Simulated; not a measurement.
Two members of one family (Series SnMe3X), computed with an electronic-structure code in the gas phase; def2 core potentials for Sn, no spin–orbit coupling. The two geometries come from different levels. Binding counts from free atoms in the multiplicity of their measured ground term, without zero-point energy. A dash marks a value that wasn't run or was left out as unsound. The structures are stationary points that may keep the symmetry of their start.

First: Sn(NMe2)Me3 (singlet, charge 0, PBE0-D4/def2-SVP geometry).

```xyz
22

Sn    0.1069   -0.3641   -0.6668
N    -0.5333    0.4507    1.1093
C    -0.8190    1.8572    1.1635
C    -0.0117   -0.0677    2.3437
H    -1.5530    2.0803    1.9643
H    -1.2663    2.2062    0.2184
H     0.0712    2.4983    1.3663
H     0.1479   -1.1562    2.2805
H     0.9533    0.3911    2.6623
H    -0.7261    0.1014    3.1757
C     2.1177    0.2617   -1.1450
H     2.8177   -0.0746   -0.3663
H     2.1689    1.3584   -1.2157
H     2.4316   -0.1659   -2.1087
C    -1.2841    0.3399   -2.1473
H    -1.1565   -0.2222   -3.0845
H    -1.1255    1.4072   -2.3586
H    -2.3129    0.1974   -1.7850
C     0.0086   -2.4921   -0.3868
H     0.0992   -3.0054   -1.3556
H    -0.9552   -2.7621    0.0678
H     0.8207   -2.8395    0.2683
```

| level | HOMO (eV) | LUMO (eV) | gap (eV) | vertical IE (eV) | vertical triplet (eV) | binding per atom (eV) |
| --- | --- | --- | --- | --- | --- | --- |
| PBE-D4/def2-TZVP | -4.32 | -0.41 | 3.91 | 7.23 | 4.38 | 3.83 |
| revPBE-D4/def2-TZVP | -4.27 | -0.32 | 3.95 | 7.27 | – | 3.75 |
| r2SCAN-D4/def2-TZVP | -4.54 | 0.09 | 4.63 | – | 4.56 | 3.77 |
| PBE0-D4/def2-SVP | -5.46 | 0.95 | 6.41 | – | – | 3.80 |
| PBE0-D4/def2-TZVP | -5.60 | 0.41 | 6.01 | 7.33 | 4.69 | 3.78 |

Second: SnMe3(OiPr) (singlet, charge 0, r2SCAN-D4/def2-SVP geometry).

```csv
atom,x (Å),y (Å),z (Å)
Sn1,-0.395,-0.911,-0.835
C2,0.136,0.407,-2.460
H3,-0.203,1.433,-2.254
H4,-0.334,0.061,-3.393
H5,1.228,0.412,-2.596
C6,0.311,-2.924,-1.084
H7,-0.251,-3.445,-1.873
H8,0.185,-3.469,-0.136
H9,1.378,-2.913,-1.347
C10,-2.495,-0.841,-0.334
H11,-2.614,-1.097,0.729
H12,-3.057,-1.567,-0.940
H13,-2.906,0.164,-0.507
O14,0.659,-0.310,0.772
C15,0.925,1.055,1.017
C16,1.922,1.123,2.166
C17,-0.352,1.832,1.334
H18,1.399,1.526,0.124
H19,1.479,0.672,3.069
H20,2.209,2.162,2.392
H21,2.829,0.552,1.911
H22,-1.053,1.813,0.481
H23,-0.861,1.378,2.199
H24,-0.140,2.889,1.564
```

Q: Estimate the same table for the second.

A: 
| level | HOMO (eV) | LUMO (eV) | gap (eV) | vertical IE (eV) | vertical triplet (eV) | binding per atom (eV) |
| --- | --- | --- | --- | --- | --- | --- |
| PBE-D4/def2-TZVP | -5.46 | -0.58 | 4.88 | 8.29 | 5.20 | 3.96 |
| revPBE-D4/def2-TZVP | -5.39 | -0.49 | 4.91 | 8.31 | – | 3.88 |
| r2SCAN-D4/def2-TZVP | -5.75 | -0.12 | 5.64 | – | 5.54 | 3.91 |
| PBE0-D4/def2-SVP | -6.79 | 0.76 | 7.55 | – | – | 3.93 |
| PBE0-D4/def2-TZVP | -6.94 | 0.27 | 7.21 | 8.63 | 5.76 | 3.91 |

Wall times: PBE0-D4/def2-SVP single point (2 runs, 22 to 24 atoms), 2.3 to 6 s each; r2SCAN-D4/def2-TZVP single point (4 runs, 22 to 24 atoms), 2.5 to 8.5 s each; PBE0-D4/def2-TZVP single point (7 runs, 22 to 24 atoms), 2.4 to 15 s each; revPBE-D4/def2-TZVP single point (5 runs, 22 to 24 atoms), 2.4 to 15 s each; PBE-D4/def2-TZVP single point (7 runs, 22 to 24 atoms), 2.3 to 11 s each; PBE0-D4/def2-SVP relaxation (22 atoms), 18 s; r2SCAN-D4/def2-SVP relaxation (24 atoms), 21 s. They ran on one NVIDIA H100 GPU, with 2 threads of AMD EPYC 7R13. Launch command of the longest: `dft run in.yaml --threads 2 --pin off --events-out ev --progress --plain --max-ram 32768MiB --backend cuda --devices 0, --max-vram 18GiB`. The times give a sense of scale, and aren't a controlled comparison. The hosts and some GPUs were shared, so the times are rough. The program was a development build.
